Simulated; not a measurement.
Values are calculated unless marked as measured or tabulated.
At XXI, 65 electrons, occupied as [Kr] 4d10 4f14 5s2 5p3.

Level of theory: scalar-relativistic Kohn-Sham, LDA (Slater exchange, VWN5 correlation), spin-polarised, spherical densities, finite nucleus; open shells are filled with parallel spins first (spin-orbit coupling, left out, can overturn this in heavy ions); Fermi nuclear charge, rms radius 5.5391 fm (a radial shooting solver on a logarithmic mesh with Libxc functionals).

Energy parts (eV):
part                       energy
total                  -617689.62
kinetic                 705501.95
electron-nucleus      -1517310.03
Hartree                 204501.30
exchange-correlation    -10382.84

Orbitals (lengths in bohr, moments of r in powers of bohr):
| orbital | occ. | eigenvalue (eV) | <r^4> | <r> | <1/r> |
|---|---|---|---|---|---|
| 1s up | 1 | -96258.51 | 2.961e-07 | 0.01530 | 107.1 |
| 1s down | 1 | -96257.72 | 2.960e-07 | 0.01530 | 107.1 |
| 2s up | 1 | -17838.24 | 0.00004203 | 0.06434 | 25.20 |
| 2s down | 1 | -17837.78 | 0.00004203 | 0.06434 | 25.20 |
| 2p up | 3 | -15255.45 | 0.00003568 | 0.05883 | 21.86 |
| 2p down | 3 | -15254.82 | 0.00003568 | 0.05883 | 21.86 |
| 3s up | 1 | -4697.305 | 0.001495 | 0.1659 | 9.337 |
| 3s down | 1 | -4696.790 | 0.001495 | 0.1659 | 9.337 |
| 3p up | 3 | -3963.929 | 0.001694 | 0.1684 | 8.377 |
| 3p down | 3 | -3963.366 | 0.001694 | 0.1684 | 8.377 |
| 3d up | 5 | -3248.409 | 0.001297 | 0.1527 | 7.841 |
| 3d down | 5 | -3247.867 | 0.001297 | 0.1527 | 7.842 |
| 4s up | 1 | -1447.061 | 0.03135 | 0.3621 | 4.058 |
| 4s down | 1 | -1446.169 | 0.03128 | 0.3620 | 4.058 |
| 4p up | 3 | -1205.452 | 0.04193 | 0.3864 | 3.634 |
| 4p down | 3 | -1204.454 | 0.04176 | 0.3861 | 3.636 |
| 4d up | 5 | -936.2012 | 0.05340 | 0.4022 | 3.287 |
| 4d down | 5 | -935.0376 | 0.05296 | 0.4016 | 3.291 |
| 4f up | 7 | -641.2229 | 0.06644 | 0.4056 | 2.944 |
| 4f down | 7 | -639.8788 | 0.06521 | 0.4042 | 2.950 |
| 5s up | 1 | -603.4220 | 0.4918 | 0.7347 | 1.893 |
| 5s down | 1 | -598.1412 | 0.4893 | 0.7332 | 1.900 |
| 5p up | 3 | -522.7330 | 0.6928 | 0.7987 | 1.706 |
| 5p down | 0 | -517.1130 | 0.6936 | 0.7981 | 1.709 |

The highest occupied level is 5p up at -522.73 eV. Summed over all electrons, <r^2> = 9.762 bohr^2, which gives a Langevin (diamagnetic) susceptibility term of -7.73 x 10^-6 cm^3/mol. The spin density at the nucleus is -47.63 e/bohr^3 (1s -14.70, 2s 3.54, 3s 3.42, 4s -2.89, 5s -37.00).

The calculation behind this needed 0.26 s of wall time on one thread (processor not recorded).
